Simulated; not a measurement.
H₃O₂ (SMILES O[OH2+]), charge +1, singlet, at a GFN2-xTB geometry; HF/pcseg-1.

Starting point, a job that works:

The program was given this input:
Input:
```yaml
crystal:
  periodic: [false, false, false]
  atoms:
    - {symbol: O, position_ang: [0.62375745, -0.28460684, 0.32145270]}
    - {symbol: O, position_ang: [-0.53954200, 0.25003518, -0.28746688]}
    - {symbol: H, position_ang: [1.36664424, -0.20582617, -0.31616238]}
    - {symbol: H, position_ang: [-0.83825254, 0.98283555, 0.32573956]}
    - {symbol: H, position_ang: [-1.20211531, -0.50043606, -0.28146374]}
basis:
  gaussian:
    orbitals: pcseg-1.json
hamiltonian:
  xc: hf
total_charge: 1
```
The basis file holds pcseg-1 in the JSON format of the Basis Set Exchange.

It converges to -150.99127 Eh.

Edit:
```diff
   xc: hf
-total_charge: 1
+total_charge: 2
```

**Question.** Predict the outcome of the edited job.

**Answer.** The charge was typed as 2. The run ends without an error, but with the wrong result: -150.26361 Eh against -150.99127 Eh for the correct input (456.6 kcal/mol). Signs: <S^2> 0.75 in place of 0.00.

Edit:
Input:
```diff
   gaussian:
-    orbitals: pcseg-1.json
+  orbitals: pcseg-1.json
 hamiltonian:
```

**Question.** What does the program do after this edit?

**Answer.** The block under gaussian lost its indent. The program stops before any SCF cycle: `Error: YAML parse error: error: line 10 column 11: 'gaussian:' is empty; name the basis at 'orbitals', or remove the key`.

Edit:
```diff
 total_charge: 1
+magnetization: {spin_polarized: true, initial_magnetization: 1}
```

**Question.** What happens when this is run?

**Answer.** initial_magnetization was given the multiplicity, not the unpaired electrons. The program stops before any SCF cycle: `Error: a molecule whose nuclei and cores have a total charge of 19 cannot have a net charge of 1 together with 1 unpaired electrons`.

Edit:
```diff
   xc: hf
-total_charge: 1
+total_charge: 1.5
```

**Question.** What happens when this is run?

**Answer.** The charge isn't a whole number. The program stops before any SCF cycle: `Error: invalid value for 'total_charge': a molecule in open space takes a whole number`.
